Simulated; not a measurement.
Reactions of `[CH3][Hf]([F])([F])[F]`.

Program: an electronic-structure code. Geometries: PBE0-D4/def2-TZVP. ΔE: electronic, gas phase. CBS: MP2 limit from def2 TZ/QZ plus the TZ coupled-cluster correction, frozen cores. This one scheme is used for every species. DFT in def2-TZVPP. Elements past krypton have def2 core potentials. For Ge, Hf, Mg outer-core shells are correlated without core-valence functions, which leaves a few kJ/mol of doubt a bond. Scalar relativity is left out up to krypton. One conformer a species, not always the lowest. Close contacts that the SMILES don't draw, and that count in the energies: H···Hf 2.70 Å in `C[S][Hf]([F])([F])[F]`.

```json
{"reaction": "`[CH3][Hf]([F])([F])[F]` + `FC(F)(F)C1=CC(C(F)(F)F)=[O+][B-](Cl)(Cl)O1` → `[F][Hf]([F])([F])[Cl]` + `C[B-]1(Cl)OC(C(F)(F)F)=CC(C(F)(F)F)=[O+]1`", "PBE-D4 (kcal/mol)": "-30.4", "ωB97X-V (kcal/mol)": "-32.7"}
{"reaction": "`[CH3][Hf]([F])([F])[F]` + `CN[BH][GeH3]` → `C[NH][Hf]([F])([F])[F]` + `C[BH][GeH3]`", "PBE-D4 (kcal/mol)": "13.5", "ωB97X-V (kcal/mol)": "11.6"}
{"reaction": "`[CH3][Hf]([F])([F])[F]` + `CCN(C)C` → `CC[N](C)[Hf]([F])([F])[F]` + `CC`", "PBE-D4 (kcal/mol)": "-28.0", "ωB97X-V (kcal/mol)": "-28.4"}
{"reaction": "`[CH3][Hf]([F])([F])[F]` + `c1ccc(-c2ccccc2)cc1` → `[F][Hf]([F])([F])[c]1ccccc1` + `Cc1ccccc1`", "PBE-D4 (kcal/mol)": "5.5", "ωB97X-V (kcal/mol)": "4.6"}
{"reaction": "`[CH3][Hf]([F])([F])[F]` + `[CH3][Mg][Cl]` → `[CH3][Hf]([CH3])([F])[F]` + `[F][Mg][Cl]`", "PBE-D4 (kcal/mol)": "11.9", "ωB97X-V (kcal/mol)": "11.1"}
{"reaction": "`[CH3][Hf]([F])([F])[F]` + `CCBO` → `[OH][Hf]([F])([F])[F]` + `CBCC`", "PBE-D4 (kcal/mol)": "-7.2", "ωB97X-V (kcal/mol)": "-9.3"}
{"reaction": "`[CH3][Hf]([F])([F])[F]` + `CN[SiH](N)F` → `[NH2][Hf]([F])([F])[F]` + `CN[SiH](C)F`", "PBE-D4 (kcal/mol)": "-9.0", "ωB97X-V (kcal/mol)": "-8.9"}
{"reaction": "`[CH3][Hf]([F])([F])[F]` + CH₃SH → `C[S][Hf]([F])([F])[F]` + CH₄", "PBE-D4 (kcal/mol)": "-30.4", "ωB97X-V (kcal/mol)": "-29.7"}
{"reaction": "`[CH3][Hf]([F])([F])[F]` + `SBCl` → `[F][Hf]([F])([F])[SH]` + `CBCl`", "PBE-D4 (kcal/mol)": "-11.4", "ωB97X-V (kcal/mol)": "-13.0"}
{"reaction": "`[CH3][Hf]([F])([F])[F]` + CH₃NH₂ → `C[NH][Hf]([F])([F])[F]` + CH₄", "PBE-D4 (kcal/mol)": "-25.5", "ωB97X-V (kcal/mol)": "-26.0"}
```

(1) Give the CCSD(T)/CBS values in the same order. (Best estimate.)

Largest T1 diagnostic: 0.016, for `[F][Hf]([F])([F])[SH]`.

Answers

(1) The calculation gave: -32.2, 12.6, -28.8, 4.7, 9.8, -8.3, -8.0, -30.3, -12.4, -25.9 kcal/mol.

Wall times of runs on species here (3 to 22 atoms): PBE0-D4/def2-TZVPP single point (29 runs), 0.25 to 18 s each on 2 to 11 threads, plus one NVIDIA H100 GPU for 6 of the runs; wB97X-V/def2-TZVPP single point (29 runs), 0.75 to 19 s each on 2 to 11 threads, plus one NVIDIA H100 GPU for 6 of the runs; PBE0-D4/def2-TZVP relaxation (29 runs), 0.85 s to 2.6 min each on 2 to 11 threads, plus one NVIDIA H100 GPU for 8 of the runs; PBE0-D4/def2-TZVP vibrational analysis (24 runs), 1.7 s to 4 min each on 2 to 4 threads, plus one NVIDIA H100 GPU for 4 of the runs. They ran on various AMD EPYC, Arm Neoverse and Intel Xeon processors (where recorded). Some hosts and some GPUs were shared with other jobs. The program was a development build.
